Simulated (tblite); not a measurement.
Species: C₃H₁₁OSi₂ (doublet state).
Bonds: C1–Si2, Si2–C3, C3–C4, C4–O5, C4–Si6. Hydrogens: H7, H8, H9 on C1; H10, H11 on Si2; H12, H13 on C3; H14 on O5; H15, H16, H17 on Si6.

The geometry is computed with GFN2-xTB (gas phase). This method treats the open shell by occupation alone, without spin polarisation.

Problem. Give the optimised bond lengths and angles.

Solution. 
```csv
bond,length (Å),order
C1–Si2,1.891,single
Si2–C3,1.932,single
C3–C4,1.473,single
C4–O5,1.373,single
C4–Si6,1.849,single
"C1–H7, C1–H8, C1–H9",1.086,single
"Si2–H10, Si2–H11",1.469,single
"C3–H12, C3–H13",1.092,single
O5–H14,0.966,single
"Si6–H15, Si6–H16, Si6–H17",1.470,single
```

Bonds in one row agree within 0.01 Å and their mean is given. Orders are formal, as drawn. A selection of angles:
```csv
angle,degrees
Si2–C1–H7,111.3
H7–C1–H8,107.8
C1–Si2–C3,108.3
C1–Si2–H10,112.0
C3–Si2–H10,108.3
H10–Si2–H11,108.8
Si2–C3–C4,111.5
Si2–C3–H12,108.1
Si2–C3–H13,108.9
C4–C3–H12,110.8
C4–C3–H13,109.7
H12–C3–H13,107.8
C3–C4–O5,117.4
C3–C4–Si6,126.6
O5–C4–Si6,115.6
C4–O5–H14,110.0
C4–Si6–H15,109.9
C4–Si6–H16,114.1
C4–Si6–H17,106.1
H15–Si6–H16,106.9
H15–Si6–H17,111.4
```

Torsions: C1–Si2–C3–C4 -64° (synclinal); Si2–C3–C4–O5 -76° (synclinal); H14–O5–C4–C3 -8° (synperiplanar). The mirror-image conformer, all signs reversed, is as good.

O5 (oxygen bonded to C and H) is bent (angle 110.0°). The C–Si distances run from 1.849 Å (C4–Si6, drawn single) to 1.932 Å (Si2–C3, drawn single), a spread of 0.083 Å. Si6 (silicon bonded to C and 3 H) is distorted tetrahedral (angles from 106.1° to 114.1°). Of the pairs four or more bonds apart, H12···H14 is among the closest relative to their van der Waals radii: 2.28 Å, 95 % of the sum of Bondi's values. Si2 (silicon bonded to 2 C and 2 H) is tetrahedral (angles from 108.1° to 112.0°). C4 (carbon bonded to C, O and Si) is planar (angles 126.6°, 117.4° and 115.6°, sum 359.6°, 0.06 Å off the plane of its three neighbours).

Point group: C1 (no symmetry element, even within 0.4 Å). Its GFN2-xTB frequencies are all real (lowest 31 cm⁻¹). Torsions: C1–Si2–C3–C4 -64°, Si2–C3–C4–O5 -76°, C3–C4–O5–H -8°. 3 starts were optimised and ended at 0.00, 0.68 and 1.58 kcal/mol (GFN2-xTB); the lowest of these is shown.

Wall times with 17 atoms in the input: GFN2-xTB harmonic vibrations run, 0.66 s; GFN2-xTB geometry optimisation, 1.4 s. They ran on one thread of Arm Neoverse V1. Each time covers all that its run computed. The hosts were shared with other jobs.
